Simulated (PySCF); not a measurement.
CH₅BFNO, SMILES B(O)(N)CF. Atoms are numbered in the order given.

```xyz
10

N      1.3731     0.5624     0.0000
B     -0.0290     0.5671     0.0000
O     -0.8189     1.6854     0.0000
C     -0.7786    -0.8320     0.0000
F      0.1242    -1.8856     0.0000
H      1.8577    -0.3260     0.0000
H      1.9756     1.3731     0.0000
H     -0.3279     2.5114     0.0000
H     -1.4333    -0.9264    -0.8855
H     -1.4333    -0.9264     0.8855
```

The structure is a stationary point at PBE0-D3(BJ)/def2-SVP. The structure was generated by enumeration, and PubChem lists no compound with its InChIKey, so it may never have been made. Other conformers were not sampled.

The numbers are results of PBE/def2-TZVP run with PySCF, not measurements.

ESP charges are fitted to the potential on shells at 1.4 to 2.0 van der Waals radii. Atomic charges (e):

| atom | meta-Löwdin | ESP fit |
|---|---|---|
| N1 | -0.48 | -1.11 |
| B2 | 0.28 | 0.66 |
| O3 | -0.51 | -0.73 |
| C4 | -0.05 | 0.00 |
| F5 | -0.32 | -0.25 |
| H6 | 0.25 | 0.43 |
| H7 | 0.23 | 0.42 |
| H8 | 0.34 | 0.45 |
| H9 | 0.12 | 0.07 |
| H10 | 0.12 | 0.07 |

Computed Mayer and Wiberg (Löwdin basis) orders of the bonds:
| bond | Mayer | Wiberg |
|---|---|---|
| N1–B2 | 1.34 | 1.83 |
| B2–O3 | 1.35 | 1.96 |
| B2–C4 | 1.02 | 1.19 |
| C4–F5 | 0.97 | 1.62 |
| N1–H6 | 0.90 | 0.88 |
| N1–H7 | 0.92 | 0.90 |
| O3–H8 | 0.89 | 0.96 |
| C4–H9 | 0.93 | 0.85 |
| C4–H10 | 0.93 | 0.85 |
